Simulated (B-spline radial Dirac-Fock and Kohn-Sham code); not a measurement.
## Conversion-electron coefficients: Ra, 1370 keV

Z = 88 (radium), transition energy 1370 keV. Level of theory: a Dirac-Hartree-Slater potential of the neutral atom with a Latter tail (no hole, which puts coefficients of high multipoles low close above an edge), finite nucleus with surface currents; a radial atomic solver. Subshells that would emit electrons below 1 keV are left out, and so is internal pair formation.

```csv
subshell,electron energy (keV),E2,E3,E5,M1,M2
K,1266.08,0.00398,0.00820,0.0253,0.0102,0.0234
L1,1350.76,0.000611,0.00140,0.00541,0.00163,0.00400
L2,1351.52,0.000140,0.000595,0.00441,0.000166,0.000516
L3,1354.56,2.73e-05,6.77e-05,0.000430,9.47e-06,3.72e-05
M1,1365.18,0.000143,0.000334,0.00134,0.000383,0.000953
M2,1365.51,3.72e-05,0.000160,0.00121,4.41e-05,0.000138
M3,1366.21,7.59e-06,1.90e-05,0.000124,2.60e-06,1.04e-05
M4,1366.75,6.11e-08,1.89e-07,5.47e-06,1.61e-08,1.13e-07
M5,1366.89,5.25e-08,1.09e-07,8.80e-07,2.74e-08,4.36e-08
total,,0.00501,0.0110,0.0392,0.0125,0.0294
```

**Question.** For a pure E2 transition, what fraction of decays emits a photon?

**Answer.** 1/(1 + α) = 0.995 with the total α = 0.00501; the total includes the outer subshells that are not listed, and pair formation is not counted.

Values without a named source are computed, but for edge energies of neutral atoms, which are taken from tables.
